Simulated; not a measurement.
Cm3+, 93 electrons, occupied as [Rn] 5f5 7p2 (not the ground configuration). All-electron calculation, scalar-relativistic Kohn-Sham, PBE, spin-polarised, spherical densities, finite nucleus; open shells are filled with parallel spins first (spin-orbit coupling, left out, can overturn this in heavy ions); Fermi nuclear charge, rms radius 5.8153 fm. Program: a radial shooting solver on a logarithmic mesh with Libxc functionals.

Unscreened Slater integrals over Kohn-Sham orbitals (hartree). They are taken over the spin-up orbitals.

\begin{tabular}{lr}
integral & value \\ \hline
F0(7p,7p) & 0.25809 \\
F2(7p,7p) & 0.14546 \\
F0(7p,5f) & 0.32783 \\
F2(7p,5f) & 0.068058 \\
G2(7p,5f) & 0.017469 \\
G4(7p,5f) & 0.016127 \\
F0(7p,6p) & 0.31596 \\
F2(7p,6p) & 0.093907 \\
G0(7p,6p) & 0.016528 \\
G2(7p,6p) & 0.023683 \\
F0(7p,6s) & 0.32289 \\
G1(7p,6s) & 0.030107 \\
F0(5f,5f) & 0.81863 \\
F2(5f,5f) & 0.41430 \\
F4(5f,5f) & 0.27278 \\
F6(5f,5f) & 0.20105 \\
F0(5f,6p) & 0.65043 \\
F2(5f,6p) & 0.29065 \\
G2(5f,6p) & 0.18088 \\
G4(5f,6p) & 0.13691 \\
F0(5f,6s) & 0.73702 \\
G3(5f,6s) & 0.22836 \\
F0(6p,6p) & 0.57495 \\
F2(6p,6p) & 0.31642 \\
F0(6p,6s) & 0.62206 \\
G1(6p,6s) & 0.39019 \\
F0(6s,6s) & 0.69000 \\
\end{tabular}

Derived for the open shells (J is the average intra-shell exchange parameter used in DFT+U). 5f: F4/F2 = 0.658, F6/F2 = 0.485, J = (286 F2 + 195 F4 + 250 F6)/6435 = 0.03449 hartree. 7p: J = F2/5 = 0.02909 hartree.

Timing: the run behind this needed 0.26 s of wall time on one thread (processor not recorded).
